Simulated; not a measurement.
Coulomb parameter of the 6d shell of the seaborgium ion Sg+ in the model configuration [Rn] 5f14 6d2 7s2 7p1, as a second difference U = [E(n + 0.25) + E(n - 0.25) - 2 E(n)] / (0.25)^2 with all orbitals relaxed. "Bare": the charge of the atom changes with n. "Screened": the 7p shell takes up the change at fixed total charge, which measures U(6d,6d) + U(7p,7p) - 2 U(6d,7p). All-electron calculation, scalar-relativistic Kohn-Sham, SCAN, spin-unpolarised, spherical densities, finite nucleus; meta-GGA in the generalised Kohn-Sham scheme; Fermi nuclear charge, rms radius 5.97 fm (estimated from 0.836 A^(1/3) + 0.57 fm). Program: a radial shooting solver on a logarithmic mesh with Libxc functionals. Estimate both.

Answer. U(bare) = 9.215 eV, U(screened by 7p) = 1.353 eV, against the Slater integral F0(6d,6d) = 12.017 eV with frozen orbitals.

Cost: 5 timed runs behind this took 0.23 to 0.24 s of wall time each (median 0.24 s), on one thread (processor not recorded).
